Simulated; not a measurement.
These are frozen-core fic-MRCISD+Q@CASSCF(6e,6o)/cc-pVTZ // B3LYP-D3(BJ)/def2-TZVP in values and carry that method's errors.

Input:
```yaml
crystal:
  periodic: [false, false, false]
  atoms:
    - { symbol: N, position_ang: [2.926639, -0.812846, 0.964506] }
    - { symbol: C, position_ang: [1.741701, -0.483497, 0.725688] }
    - { symbol: N, position_ang: [0.616238, -0.170722, 0.498923] }
    - { symbol: Si, position_ang: [-1.122484, 0.311679, 0.149858] }
    - { symbol: H, position_ang: [-0.920193, 1.505469, -0.683515] }
    - { symbol: H, position_ang: [-1.614141, -0.891126, -0.537257] }
    - { symbol: H, position_ang: [-1.627751, 0.541048, 1.510999] }
basis:
  gaussian: { orbitals: cc-pVTZ }
correlation:
  method: fic_mrcisd_q
  active_space: { window: { electrons: 6, orbitals: 6 } }
total_charge: 1
magnetization:
  spin_polarized: false
  initial_magnetization: 2
```

Output:

```
WARN dft: RAYON_NUM_THREADS=2 ignored (pool sized by the plan → 2); use --threads N
Functional definition: HF
970 factors; integrals over basis functions are off by at most 9.2e-4 eV
mean field evaluation 1: about -11884.4950 eV, gradient 4.2e1 eV
mean field evaluation 2: about -11884.5057 eV, gradient 4.2e1 eV
mean field evaluation 4: about -11894.0158 eV, gradient 1.2e1 eV
mean field evaluation 8: about -11895.3314 eV, gradient 1.6e0 eV
mean field evaluation 16: about -11895.3718 eV, gradient 1.2e-4 eV
mean field evaluation 32: about -11892.2465 eV, gradient 1.1e0 eV
mean field evaluation 64: about -11895.3718 eV, gradient 4.8e-2 eV
mean field -11895.37179497 eV, -437.1468504927 hartree, gradient 8.2e-7 eV, S^2 2.000000; 4 other end points of the search recorded, 0 dependent functions left out
reference -11895.37179497 eV, -437.1468504927 hartree; 19, 17 occupied and 147, 149 virtual orbitals, 970 factors
state -11898.10647722 eV, -437.2473482117 hartree
contracted CI cycle   1: correlation 0.00000000 eV, 0.0000000000 hartree, residual 4.09e1 eV
contracted CI cycle   2: correlation -12.84635078 eV, -0.4720946837 hartree, residual 5.52e0 eV
contracted CI cycle   3: correlation -13.12622705 eV, -0.4823799468 hartree, residual 1.16e0 eV
contracted CI cycle   4: correlation -13.13901180 eV, -0.4828497777 hartree, residual 3.11e-1 eV
contracted CI cycle   5: correlation -13.14004875 eV, -0.4828878849 hartree, residual 1.00e-1 eV
contracted CI cycle   6: correlation -13.14014862 eV, -0.4828915552 hartree, residual 2.99e-2 eV
contracted CI cycle   7: correlation -13.14015845 eV, -0.4828919165 hartree, residual 9.29e-3 eV
contracted CI cycle   8: correlation -13.14015932 eV, -0.4828919481 hartree, residual 2.92e-3 eV
contracted CI cycle   9: correlation -13.14015940 eV, -0.4828919513 hartree, residual 8.83e-4 eV
state -11898.10647722 eV, -437.2473482117 hartree; corrected -11913.08546445 eV, -437.7978158392 hartree
Total energy: -11913.08546445 eV, -437.7978158392 hartree
```
